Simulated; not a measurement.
Isoelectronic series with 41 electrons, all held in the configuration [Kr] 4d5, which need not be the ground one along the series. All-electron calculation, scalar-relativistic Kohn-Sham, PBE, spin-polarised, spherical densities, finite nucleus; open shells are filled with parallel spins first (spin-orbit coupling, left out, can overturn this in heavy ions); Fermi nuclear charge, rms radius of each element as measured or else 0.836 A^(1/3) + 0.57 fm. Program: a radial shooting solver on a logarithmic mesh with Libxc functionals. Total energies (hartree) and orbital eigenvalues (eV) (* marks an orbital that is empty in some or all of the ions):

ion    E (hartree)   4d down*      4d up    4p down      4p up
Eu22+  -10640.1828  -687.1722  -697.1099  -818.4877  -828.5931
Tb24+  -11453.8001  -793.6986  -804.2007  -935.6818  -946.3377
Ho26+  -12301.5992  -907.2747  -918.3398  -1060.333  -1071.537
Tm28+  -13184.2680  -1027.896  -1039.523  -1192.476  -1204.225
Lu30+  -14102.3231  -1155.564  -1167.752  -1332.151  -1344.444
Ta32+  -15056.5938  -1290.281  -1303.031  -1479.403  -1492.239
Re34+  -16047.6895  -1432.055  -1445.367  -1634.282  -1647.662
Ir36+  -17076.3900  -1580.896  -1594.770  -1796.843  -1810.767
Au38+  -18143.5333  -1736.815  -1751.252  -1967.143  -1981.613
Tl40+  -19250.0022  -1899.828  -1914.828  -2145.245  -2160.262
Bi42+  -20396.7477  -2069.949  -2085.514  -2331.215  -2346.781
At44+  -21584.8696  -2247.195  -2263.327  -2525.122  -2541.239
Fr46+  -22815.0691  -2431.587  -2448.288  -2727.042  -2743.713
Ac48+  -24089.3723  -2623.142  -2640.413  -2937.048  -2954.275
Pa50+  -25408.4735  -2821.884  -2839.727  -3155.222  -3173.010
Np52+  -26773.8718  -3027.835  -3046.252  -3381.651  -3400.001

Cost: 16 timed runs behind this needed 0.18 to 0.19 s of wall time each (median 0.18 s), on one thread (processor not recorded).
